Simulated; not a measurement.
One change: `NC(N)(N)[SiH3]` becomes `NC(N)(N)F`.

PBE0-D4/def2-TZVP geometries, multiplicity 1. Each molecule was computed in one conformer, which needn't be the lowest.

```json
{"property": "size of the dipole moment (PBE/def2-TZVPP) / D", "`NC(N)(N)[SiH3]`": "1.11"}
{"property": "size of the dipole moment (ωB97M-V/def2-TZVPP) / D", "`NC(N)(N)[SiH3]`": "1.34"}
{"property": "LUMO energy (PBE/def2-TZVPP) / eV", "`NC(N)(N)[SiH3]`": "-0.53"}
{"property": "HOMO–LUMO gap (PBE0/def2-TZVPP) / eV", "`NC(N)(N)[SiH3]`": "6.73"}
{"property": "LUMO energy (B3LYP/def2-TZVPP) / eV", "`NC(N)(N)[SiH3]`": "0.01"}
{"property": "LUMO energy (PBE0/def2-TZVPP) / eV", "`NC(N)(N)[SiH3]`": "0.29"}
```

**Question.** Give the same properties after the change, and the shifts. (Best estimate.)

**Answer.** The program gave:
```
                                          property  `NC(N)(N)F`  shift
    size of the dipole moment (PBE/def2-TZVPP) / D         2.07   0.96
size of the dipole moment (ωB97M-V/def2-TZVPP) / D         2.17   0.83
                 LUMO energy (PBE/def2-TZVPP) / eV        -0.01   0.52
              HOMO–LUMO gap (PBE0/def2-TZVPP) / eV         7.78   1.05
               LUMO energy (B3LYP/def2-TZVPP) / eV         0.42   0.41
                LUMO energy (PBE0/def2-TZVPP) / eV         0.80   0.51
```

With PBE0 the HOMO falls by 0.54 eV and the LUMO rises by 0.51 eV, so the gap widens by about 1.05 eV. PBE moves the HOMO by -0.28 eV and ωB97M-V by -0.69 eV. Dipoles are sizes alone; their direction can turn.

B3LYP here is the variant with VWN-RPA as its local correlation; programs differ in this.

Positive LUMOs are unbound, so they and the gaps depend on the basis.

Wall-clock times of runs on species here (11 to 14 atoms): PBE0-D4/def2-TZVPP single point (2 runs), 1.8 to 5.5 s each; B97M-V/def2-TZVPP single point, 6 s; wB97M-V/def2-TZVPP single point (2 runs), 7 to 14 s each; PBE0-D4/def2-TZVP relaxation (2 runs), 18 to 60 s each; PBE0-D4/def2-TZVP vibrational analysis, 1.7 min. They ran on 4 threads of Intel Xeon Platinum 8259CL (where recorded). Some hosts were shared, so the times are rough. The program was a development build.
